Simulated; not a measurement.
The gradient vanishes at this geometry of boric acid (point group C3h).

```xyz
7

O     -1.0969    -0.8339    -0.0485
B      0.0001    -0.0001    -0.0004
O     -0.1686     1.3661    -0.0782
O      1.2656    -0.5324     0.1256
H     -1.9238    -0.3330    -0.1374
H      0.6803     1.8350    -0.0320
H      1.2434    -1.5019     0.1706
```
Charge 0, spin multiplicity 1.

Q: Is this stationary point a minimum or a saddle point for PBE/def2-TZVP, restricted? Give the evidence from the Hessian.

A: Minimum. Harmonic wavenumbers (cm⁻¹): 412, 412, 420, 520, 520, 646 (the lowest ones).
